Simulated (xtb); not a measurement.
Here is a job for xtb.
```
$ xtb mol.xyz --gfn 0 --chrg -1 --gbsa methanol --json

# file mol.xyz
21

C      2.76223431    -0.40271592     0.32765510
C      1.46936417     0.40154621    -0.00781647
N      1.33319060     1.58300216    -0.20130324
N      0.37591117    -0.68518629    -0.08243453
C     -0.99701128    -0.23794214    -0.05375165
C     -1.21478666     0.67227941    -1.26352170
C     -1.32027801     0.56273240     1.22606954
C     -1.93163521    -1.46261756    -0.13204962
H      2.73107323    -0.78207938     1.35421029
H      3.62710688     0.25313712     0.22812393
H      2.87369900    -1.24958617    -0.35207147
H      0.53728627    -1.35386587     0.66846163
H     -2.20792034     1.12153472    -1.25154604
H     -0.42921295     1.43365436    -1.18845059
H     -1.07995329     0.11102370    -2.18585276
H     -2.34325817     0.94029435     1.21570473
H     -0.62069438     1.39532471     1.26224398
H     -1.18253712    -0.05744392     2.11372637
H     -1.68886069    -2.05588190    -1.01184483
H     -2.97321868    -1.14641250    -0.19592406
H     -1.81454586    -2.09410448     0.74987178
```

Problem. What does this run give for the total energy, HOMO-LUMO gap, partial charges in atom order?

Solution. 
The total energy comes out as -27.4033 Eh. The HOMO-LUMO gap is 4.16 eV and the partial charges in atom order is C1 -0.58, C2 1.01, N3 -1.39, N4 -1.13, C5 0.63, C6 -0.53, C7 -0.53, C8 -0.50, H9 0.11, H10 0.14, H11 0.14, H12 0.34, H13 0.10, H14 0.29, H15 0.14, H16 0.11, H17 0.20, H18 0.11, H19 0.14, H20 0.11, H21 0.11.
